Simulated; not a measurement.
The gradient vanishes at this geometry of CH5AlO2, reached from a start meant as Al(Me)(OH)2 (point group C2v).

```xyz
9

Al     0.3159     0.0000     0.0000
C     -1.5877    -0.0002     0.0000
H     -2.6603    -0.0003     0.0000
H     -1.1852     1.0151     0.0000
H     -1.1850    -1.0153     0.0000
O      1.1018    -1.5042     0.0000
H      2.0496    -1.6356     0.0000
O      1.1015     1.5044     0.0000
H      2.0493     1.6360     0.0000
```
Charge 0, spin multiplicity 1.

Q: Minimum or saddle, according to B3LYP (VWN5)/def2-TZVP, restricted as run?

A: Saddle of order 2, 1314i, 157i cm⁻¹. Harmonic wavenumbers (cm⁻¹): 1314i, 157i, 85, 237, 249, 249, 309, 342, 573, 621, 656, 697, 843, 916, 1486, 1619, 2982, 3200, 3303, 3918, 3922. The lowest imaginary mode moves mainly H4, H5. Stepping along it and relaxing lowers the energy by 63.3 kcal/mol: it rearranges (lost Al1–H4, Al1–H5), SMILES [CH3][Al]([OH])[OH], and the point group is then Cs (not proven a minimum (small imaginary modes left: 13i cm⁻¹)). Another start of this set ends 0.16 kcal/mol lower than the final point (same bonds; that end against this one: another conformation, H–O–Al–O torsions 0/180° against 1°; Cs). The drop is so large because the saddle, reached from a flat drawing, has a planar four-coordinate carbon with H4 and H5 pressed close to Al; on relaxing, the methyl carbon becomes tetrahedral.
